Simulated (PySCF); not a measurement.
Compound: C₄H₁₃AsSi.
SMILES: `CC(C)(C)[AsH][SiH3]`

Torsions of this conformer, `[CH3:1][C:2]([CH3:3])([CH3:4])[AsH:5][SiH3:6]`: C1–C2–As5–Si6 49°.

The closed-shell ground state was solved at several levels (PySCF, density fitting, gas phase). Geometry: GFN2-xTB; no solvent, vibrations or thermal averaging. Relativistic effects, spin–orbit coupling among them, are left out although an element past zinc is present.

| level | basis functions | HOMO (eV) | LUMO (eV) | gap (eV) | dipole (D) |
| --- | --- | --- | --- | --- | --- |
| CAM-B3LYP/def2-SVPD | 246 | -8.16 | 0.94 | 9.10 | 1.29 |
| PBE0/pcSseg-1 | 198 | -6.97 | 0.08 | 7.05 | 1.39 |

What might PBE0/def2-SVPD (246 basis functions) give for the same quantities?

HOMO -6.92 eV, LUMO 0.00 eV, gap 6.92 eV, dipole 1.35 D.

Over all these levels, which gives the widest orbital gap and which the narrowest?

CAM-B3LYP/def2-SVPD (range-separated hybrid) has the widest, 9.10 eV, and PBE0/def2-SVPD (global hybrid, 25 % exact exchange) the narrowest, 6.92 eV. The two share the basis. From the narrowest to the widest the HOMO moves by -1.24 eV and the LUMO by +0.94 eV.

How far do the dipole and the HOMO energy spread over the levels?

The dipole runs from 1.29 to 1.39 D (mean 1.34 D) and the HOMO from -8.16 to -6.92 eV.

Wall times with 19 atoms in the input: PBE0/pcSseg-1 NMR shielding, 32 s on one thread of AMD EPYC 9R14; TDDFT PBE0/def2-SVPD, 36 s on one thread of AMD EPYC 9R14; TDDFT CAM-B3LYP/def2-SVPD, 2.1 min on one thread of Arm Neoverse N1. This isn't a like-for-like benchmark. The hosts were shared, so the times are rough.
